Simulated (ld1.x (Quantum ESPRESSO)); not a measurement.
# Reading a pseudo-wave (californium (Cf))

Columns: radius, all-electron u(r) and pseudo u(r) of the 5f shell (level -8.32 eV) of californium in the configuration [Xe] 4f14 5d10 5f9 6s2 6p6 6d1 7s2 7p0; PBEsol, scalar-relativistic, TM scheme, ld1.x (Quantum ESPRESSO) 7.5.

```tsv
r (bohr)	all-electron	pseudo
0.148	0.4267	-0.0089
0.295	0.3612	-0.1139
0.443	-0.2503	-0.4013
0.590	-0.7331	-0.7596
0.738	-0.9632	-0.9947
0.885	-1.0099	-1.0412
1.033	-0.9594	-0.9727
1.180	-0.8679	-0.8699
1.328	-0.7640	-0.7640
1.475	-0.6631	-0.6631
1.623	-0.5704	-0.5704
1.770	-0.4890	-0.4890
1.918	-0.4180	-0.4180
2.065	-0.3575	-0.3575
2.213	-0.3056	-0.3056
2.360	-0.2619	-0.2619
2.508	-0.2245	-0.2245
2.655	-0.1931	-0.1931
2.802	-0.1664	-0.1664
2.950	-0.1436	-0.1436
3.098	-0.1241	-0.1241
3.245	-0.1076	-0.1076
3.393	-0.0934	-0.0934
3.540	-0.0813	-0.0813
3.688	-0.0708	-0.0708
3.835	-0.0618	-0.0618
```

Problem. How many radial nodes do the two functions have?

Solution. The all-electron 5f function has n − l − 1 = 1; the pseudo-wave has 0, since the states of the same l below it are removed with the core.

Problem. At about which radius was the pseudo-wave matched?

Solution. 1.40 bohr, where the columns begin to agree (steps of 0.15 bohr).

Problem. Is the pseudo-wave norm-conserving?

Solution. Yes: the TM scheme keeps the norm inside the radius equal to the all-electron one, which fixes the energy derivative of the logarithmic derivative at the level.

Cost: the calculation behind this took 2.5 s on one thread (processor not recorded).
